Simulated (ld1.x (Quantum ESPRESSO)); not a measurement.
# molybdenum (Mo): TM pseudisation with PW91, scalar-relativistic reference atom.

The input file (ld1.x (Quantum ESPRESSO) 7.5):

```
&input
   title='Mo', zed=42., rel=1, dft='PW91', iswitch=3,
   config='[Kr] 4d4 5s0 5p0',
   nld=3, rlderiv=3.65, eminld=-4.0, emaxld=5.0, deld=0.02
 /
 &inputp
   pseudotype=2, tm=.true., lloc=2,
   nlcc=.true.,
   file_pseudopw='Mo.UPF', file_wfcaegen='ae.wfc', file_wfcncgen='nc.wfc', file_beta='beta', file_chi='chi'
 /
3
5S  1  0   0.00   0.00  2.55  2.55  0.0
5P  2  1   0.00   0.00  3.35  3.35  0.0
4D  3  2   4.00   0.00  2.30  2.30  0.0
 &test
   configts(1)='4d4 5s0 5p0'
 /
```

Command:

```bash
ld1.x < Mo.in > Mo.out
```

Resulting log (shortened: banner, matrices, multipoles, cross overlaps and the repeated all-electron block are left out):

```
Program LD1 v.7.5
     --------------------------- All-electron run ----------------------------

     Mo
     scalar relativistic calculation

     atomic number is 42.00
     dft =PW91   lsd =0 sic =0 latt =0  beta=0.20 tr2=1.0E-14
     Exchange-correlation= PW91
                           (   1   4   2   2   0   0   0)
     mesh =1229 r(mesh) = 100.71859 a.u. xmin = -7.00 dx = 0.01250
     1 Ry =  13.60569312 eV, c = 137.03599908

     n l     nl                  e(Ry)          e(Ha)          e(eV)
     1 0     1S 1( 2.00)     -1458.5239      -729.2620    -19844.2292
     2 0     2S 1( 2.00)      -207.1778      -103.5889     -2818.7973
     2 1     2P 1( 6.00)      -185.3779       -92.6889     -2522.1942
     3 0     3S 1( 2.00)       -36.3967       -18.1983      -495.2020
     3 1     3P 1( 6.00)       -29.2522       -14.6261      -397.9967
     4 0     4S 1( 2.00)        -6.0884        -3.0442       -82.8367
     4 1     4P 1( 6.00)        -4.1765        -2.0883       -56.8242
     3 2     3D 1(10.00)       -17.6227        -8.8113      -239.7685
     4 2     4D 1( 4.00)        -1.5353        -0.7677       -20.8895
     5 0     5S 1( 0.00)        -1.3068        -0.6534       -17.7803
     5 1     5P 1( 0.00)        -0.9410        -0.4705       -12.8033

     final scf error:  1.4E-15 reached in  29 iterations

     Etot =   -8097.003478 Ry,   -4048.501739 Ha, -110165.344532 eV

     Ekin =    8348.726597 Ry,    4174.363298 Ha,  113590.212042 eV
     Encl =  -19458.561263 Ry,   -9729.280632 Ha, -264747.213161 eV
     Eh   =    3260.196951 Ry,    1630.098476 Ha,   44357.239238 eV
     Exc  =    -247.365762 Ry,    -123.682881 Ha,   -3365.582650 eV

     normalization and overlap integrals

     s(1S/1S) =  1.000000  <r> =   0.0352  <r2> =    0.0017  r(max) =   0.0229
     s(2S/2S) =  1.000000  <r> =   0.1537  <r2> =    0.0279  r(max) =   0.1303
     s(2P/2P) =  1.000000  <r> =   0.1339  <r2> =    0.0219  r(max) =   0.1041
     s(3S/3S) =  1.000000  <r> =   0.4289  <r2> =    0.2108  r(max) =   0.3819
     s(3P/3P) =  1.000000  <r> =   0.4306  <r2> =    0.2158  r(max) =   0.3771
     s(4S/4S) =  1.000000  <r> =   1.1034  <r2> =    1.3796  r(max) =   0.9874
     s(4P/4P) =  1.000000  <r> =   1.2268  <r2> =    1.7234  r(max) =   1.0643
     s(3D/3D) =  1.000000  <r> =   0.4152  <r2> =    0.2074  r(max) =   0.3206
     s(4D/4D) =  1.000000  <r> =   1.7260  <r2> =    3.5574  r(max) =   1.3496
     s(5S/5S) =  1.000000  <r> =   2.9500  <r2> =    9.7775  r(max) =   2.6178
     s(5P/5P) =  1.000000  <r> =   3.5370  <r2> =   14.0295  r(max) =   3.1577

     ------------------------ End of All-electron run ------------------------

     --------------------- Generating NC pseudopotential ---------------------

      Generating local pot.: lloc=2, matching radius rcloc =   2.3000

      Computing core charge for nlcc:

       r > 1.47 : true rho core
       r < 1.47 : rho core = a sin(br)/r    a=   6.36  b=   1.75

      Integrated core pseudo-charge :   7.49

      Wfc   5S  rcut= 2.553  Using Troullier-Martins method

      Wfc   5P  rcut= 3.361  Using Troullier-Martins method

     ------------------- End of pseudopotential generation -------------------

     Computing logarithmic derivative in   3.64589
     Computing logarithmic derivative in   3.64589
     Computing the partial wave expansion
     R is outside the sphere for l=    0 j= 0.00
     R is outside the sphere for l=    1 j= 0.00
       no projector for channel:   2

     ---------------------- Testing the pseudopotential ----------------------

     Mo
     scalar relativistic calculation

     atomic number is 42.00   valence charge is  6.00
     dft =PW91   lsd =0 sic =0 latt =0  beta=0.20 tr2=1.0E-14
     mesh =1229 r(mesh) = 100.71859 xmin = -7.00 dx = 0.01250

     n l     nl             e AE (Ry)        e PS (Ry)    De AE-PS (Ry)
     3 2     4D   1( 4.00)       -1.53535       -1.53535        0.00000
     1 0     5S   1( 0.00)       -1.30683       -1.30683        0.00000
     2 1     5P   1( 0.00)       -0.94102       -0.94102        0.00000

     eps = 3.9E-15  iter = 12

     Etot =   -8097.003478 Ry,   -4048.501739 Ha, -110165.344532 eV
     Etotps =   -22.883044 Ry,     -11.441522 Ha,    -311.339671 eV

     Ekin =      16.457951 Ry,       8.228975 Ha,     223.921825 eV
     Encl =     -34.352462 Ry,     -17.176231 Ha,    -467.389055 eV
     Ehrt =       8.332692 Ry,       4.166346 Ha,     113.372049 eV
     Ecxc =     -13.321224 Ry,      -6.660612 Ha,    -181.244490 eV
     (Ecc =      -8.723913 Ry,      -4.361956 Ha,    -118.694878 eV)

     ---------------------- End of pseudopotential test ----------------------
```

Note: ghost states, extra bound levels that the all-electron valence spectrum of the same l lacks: s at -75.2 eV, p at -25.8 eV. A true bound ghost makes a file unfit for plane-wave use.

Generation and configuration tests took about 1.3 s on one core of a shared server CPU.

Transferability test of the new file with ld1.x, input:

```
&input
   title='Mo', zed=42., rel=1, dft='PW91', iswitch=2,
   config='[Kr] 4d4 5s0 5p0'
 /
 &test
   file_pseudo='Mo.UPF', nconf=8,
   configts(1)='4d4 5s0 5p0',
   configts(2)='4d5 5s1 5p0',
   configts(3)='4d5 5s0 5p0',
   configts(4)='4d3 5s0 5p0',
   configts(5)='4d4 5s2 5p0',
   configts(6)='4d5 5s0 5p1',
   configts(7)='4d2 5s0 5p0',
   configts(8)='4d5.5 5s0.5 5p0'
 /
```

```bash
ld1.x < Mo.test.in > Mo.test.out
```

Pseudopotential blocks of its output, shortened (energy terms left out; the distinct warnings before each block abridged to one line each):

```
     ---------------------- Testing the pseudopotential ----------------------

     n l     nl             e AE (Ry)        e PS (Ry)    De AE-PS (Ry)
     3 2     4D   1( 4.00)       -1.53535       -1.53535        0.00000
     1 0     5S   1( 0.00)       -1.30683       -1.30683        0.00000
     2 1     5P   1( 0.00)       -0.94102       -0.94102        0.00000

     eps = 3.9E-15  iter = 12

     Etot =   -8097.003478 Ry,   -4048.501739 Ha, -110165.344532 eV
     Etotps =   -22.883044 Ry,     -11.441522 Ha,    -311.339671 eV

     ---------------------- End of pseudopotential test ----------------------

          ---------------------- Testing the pseudopotential ----------------------

     n l     nl             e AE (Ry)        e PS (Ry)    De AE-PS (Ry)
     3 2     4D   1( 5.00)       -0.27934       -0.27494       -0.00440
     1 0     5S   1( 1.00)       -0.30415       -0.30620        0.00204
     2 1     5P   1( 0.00)       -0.08014       -0.07932       -0.00082

     eps = 9.8E-15  iter = 15

     Etot =   -8098.654655 Ry,   -4049.327327 Ha, -110187.809942 eV
     Etotps =   -24.530861 Ry,     -12.265430 Ha,    -333.759362 eV
     dEtot_ae =      -1.651177 Ry
     dEtot_ps =      -1.647817 Ry,   Delta E=      -0.003360 Ry

     ---------------------- End of pseudopotential test ----------------------

          ---------------------- Testing the pseudopotential ----------------------

     n l     nl             e AE (Ry)        e PS (Ry)    De AE-PS (Ry)
     3 2     4D   1( 5.00)       -0.76967       -0.76102       -0.00864  !
     1 0     5S   1( 0.00)       -0.72656       -0.72914        0.00257
     2 1     5P   1( 0.00)       -0.43998       -0.44133        0.00134

     eps = 9.9E-16  iter = 14

     Etot =   -8098.144315 Ry,   -4049.072157 Ha, -110180.866414 eV
     Etotps =   -24.018023 Ry,     -12.009011 Ha,    -326.781844 eV
     dEtot_ae =      -1.140837 Ry
     dEtot_ps =      -1.134979 Ry,   Delta E=      -0.005859 Ry

     ---------------------- End of pseudopotential test ----------------------

          Warning: n=2, l=1 expected 0 nodes, found 1
     ---------------------- Testing the pseudopotential ----------------------

     n l     nl             e AE (Ry)        e PS (Ry)    De AE-PS (Ry)
     3 2     4D   1( 3.00)       -2.42356       -2.45073        0.02716  !
     1 0     5S   1( 0.00)       -1.97102       -1.97459        0.00356
     2 1     5P   1( 0.00)       -1.53166       -1.77057        0.23891  !

     eps = 6.2E-15  iter = 15

     Etot =   -8095.033034 Ry,   -4047.516517 Ha, -110138.535285 eV
     Etotps =   -20.900423 Ry,     -10.450211 Ha,    -284.364741 eV
     dEtot_ae =       1.970443 Ry
     dEtot_ps =       1.982621 Ry,   Delta E=      -0.012178 Ry

     ---------------------- End of pseudopotential test ----------------------

          ---------------------- Testing the pseudopotential ----------------------

     n l     nl             e AE (Ry)        e PS (Ry)    De AE-PS (Ry)
     3 2     4D   1( 4.00)       -0.41880       -0.42291        0.00411
     1 0     5S   1( 2.00)       -0.36251       -0.36133       -0.00117
     2 1     5P   1( 0.00)       -0.10877       -0.10755       -0.00122

     eps = 2.9E-15  iter = 23

     Etot =   -8098.640535 Ry,   -4049.320268 Ha, -110187.617834 eV
     Etotps =   -24.518251 Ry,     -12.259125 Ha,    -333.587793 eV
     dEtot_ae =      -1.637058 Ry
     dEtot_ps =      -1.635207 Ry,   Delta E=      -0.001851 Ry

     ---------------------- End of pseudopotential test ----------------------

          ---------------------- Testing the pseudopotential ----------------------

     n l     nl             e AE (Ry)        e PS (Ry)    De AE-PS (Ry)
     3 2     4D   1( 5.00)       -0.37303       -0.36360       -0.00943  !
     1 0     5S   1( 0.00)       -0.37014       -0.37119        0.00105
     2 1     5P   1( 1.00)       -0.12947       -0.12860       -0.00087

     eps = 1.0E-15  iter = 22

     Etot =   -8098.421766 Ry,   -4049.210883 Ha, -110184.641327 eV
     Etotps =   -24.295537 Ry,     -12.147769 Ha,    -330.557622 eV
     dEtot_ae =      -1.418288 Ry
     dEtot_ps =      -1.412493 Ry,   Delta E=      -0.005795 Ry

     ---------------------- End of pseudopotential test ----------------------

          Warning: n=1, l=0 expected 0 nodes, found 1
     ---------------------- Testing the pseudopotential ----------------------

     n l     nl             e AE (Ry)        e PS (Ry)    De AE-PS (Ry)
     3 2     4D   1( 2.00)       -3.40903       -3.47840        0.06936  !
     1 0     5S   1( 0.00)       -2.70458       -2.97245        0.26786  !
     2 1     5P   1( 0.00)       -2.19576       -2.82711        0.63135  !

     eps = 6.0E-15  iter = 13

     Etot =   -8092.124259 Ry,   -4046.062129 Ha, -110098.959377 eV
     Etotps =   -17.944238 Ry,      -8.972119 Ha,    -244.143793 eV
     dEtot_ae =       4.879219 Ry
     dEtot_ps =       4.938806 Ry,   Delta E=      -0.059587 Ry

     ---------------------- End of pseudopotential test ----------------------

          ---------------------- Testing the pseudopotential ----------------------

     n l     nl             e AE (Ry)        e PS (Ry)    De AE-PS (Ry)
     3 2     4D   1( 5.50)       -0.22150       -0.21685       -0.00465
     1 0     5S   1( 0.50)       -0.27868       -0.28320        0.00453
     2 1     5P   1( 0.00)       -0.06832       -0.06761       -0.00071

     eps = 6.3E-15  iter = 15

     Etot =   -8098.633995 Ry,   -4049.316998 Ha, -110187.528853 eV
     Etotps =   -24.506156 Ry,     -12.253078 Ha,    -333.423239 eV
     dEtot_ae =      -1.630518 Ry
     dEtot_ps =      -1.623112 Ry,   Delta E=      -0.007405 Ry

     ---------------------- End of pseudopotential test ----------------------
```
